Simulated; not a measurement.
Values are calculated unless marked as measured or tabulated.
All-electron atom: the californium ion Cf2+ in [Hg] 5f10 6p4 6f2 (not the ground configuration). Level of theory: scalar-relativistic Kohn-Sham, PBE, spin-polarised, spherical densities, point nucleus; open shells are filled with parallel spins first (spin-orbit coupling, left out, can overturn this in heavy ions) (a radial shooting solver on a logarithmic mesh with Libxc functionals).

X-ray form factor f0, the Fourier transform of the density (f0(0) = 96):

| sin(theta)/lambda (1/angstrom) | f0 (electrons) |
|---|---|
| 0.05 | 94.391 |
| 0.1 | 91.037 |
| 0.15 | 87.304 |
| 0.2 | 83.178 |
| 0.25 | 78.723 |
| 0.3 | 74.235 |
| 0.4 | 66.000 |
| 0.5 | 59.130 |
| 0.6 | 53.471 |
| 0.8 | 44.722 |
| 1 | 38.250 |
| 1.25 | 32.046 |
| 1.5 | 27.017 |
| 2 | 19.532 |

Timing: the calculation behind this took 0.38 s of wall time on one thread (processor not recorded).
